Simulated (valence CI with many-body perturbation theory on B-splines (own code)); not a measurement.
Which ion has this spectrum?

A relativistic CI+MBPT calculation for an atom or ion with 73 electrons gives these levels (eV):

| J | Parity | E | g |
| --- | --- | --- | --- |
| 5/2 | even | 0.000 | 1.25 |
| 5/2 | even | 28.899 | 1.33 |
| 7/2 | even | 32.429 | 1.18 |
| 3/2 | even | 32.912 | 1.13 |
| 11/2 | even | 33.327 | 1.10 |
| 9/2 | even | 34.688 | 1.13 |
| 5/2 | even | 35.740 | 1.13 |
| 1/2 | even | 36.943 | 1.73 |
| 7/2 | even | 36.989 | 1.06 |
| 3/2 | even | 42.453 | 0.81 |
| 5/2 | even | 60.959 | 1.34 |
| 7/2 | even | 63.770 | 1.21 |
| 11/2 | even | 64.356 | 1.10 |
| 9/2 | even | 64.736 | 1.15 |

The energies are calculated, and their last digits are not significant.

Problem. Which is it?
A. Bh34+
B. Ds37+
C. Cn39+
D. Mt36+

Solution. D. Mt36+, ground level (5d3/2^4 5d5/2) J=5/2.

The calculation behind this took 4.6 min (wall time) on one thread of Arm Neoverse V2. The host was shared, so the time is rough.
